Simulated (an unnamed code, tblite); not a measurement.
Isomers of TePb3Cl4 (singlet), found by a short tight-binding search and relaxed with r2SCAN-D4/def2-SVP in the unnamed code.

In the def2 sets Pb, Te take a core potential; there is no spin–orbit coupling. The xTB rows come from tblite. Correlated methods freeze 36 core orbitals; core or outer-core shells of Pb, Te are correlated, in sets that lack core-valence functions.

Other spin states weren't relaxed.

A:

```tsv
atom	x (Å)	y (Å)	z (Å)
Pb1	0.239	-1.687	1.412
Pb2	-1.656	1.443	0.274
Pb3	1.294	0.132	-1.791
Te4	-1.327	-1.213	-1.126
Cl5	-0.282	2.458	-1.962
Cl6	2.418	-2.001	-0.341
Cl7	-1.783	-0.134	2.602
Cl8	1.098	1.003	0.931
```

B:

```xyz
8

Pb   -2.130   -1.619    0.507
Pb    0.077    1.139   -1.781
Pb    1.300    0.578    1.565
Te   -1.539    1.300    0.781
Cl   -1.371   -1.413   -2.036
Cl    1.863   -0.652   -0.790
Cl    1.724    2.745   -0.170
Cl    0.076   -2.078    1.923
```

Task: Estimate which lies lowest at each level, and how far above it the others are (kJ/mol).

Result: 
```json
{"level": "GFN1-xTB", "A": "0.0", "B": "14.8"}
{"level": "GFN2-xTB", "A": "12.0", "B": "0.0"}
{"level": "HF/def2-SVP", "A": "7.4", "B": "0.0"}
{"level": "PBE-D4/def2-TZVP", "A": "0.0", "B": "0.4"}
{"level": "r2SCAN-D4/def2-TZVP", "A": "2.1", "B": "0.0"}
{"level": "B97M-V/def2-TZVP", "A": "0.0", "B": "2.4"}
{"level": "PBE0-D4/def2-TZVP", "A": "1.6", "B": "0.0"}
{"level": "ωB97M-V/def2-TZVP", "A": "0.0", "B": "0.1"}
{"level": "MP2/def2-SVP", "A": "2.8", "B": "0.0"}
```
Point groups (tolerance 0.1 Å): A C3v, B Cs. Lower isomers may exist.

Run times (inputs of 8 atoms), wall time on Arm Neoverse N1: wB97M-V/def2-TZVP single point in the unnamed code (2 runs), 93 to 94 s each on 4 threads. The times give a sense of scale. The hosts were shared, and the unnamed code was a development build.
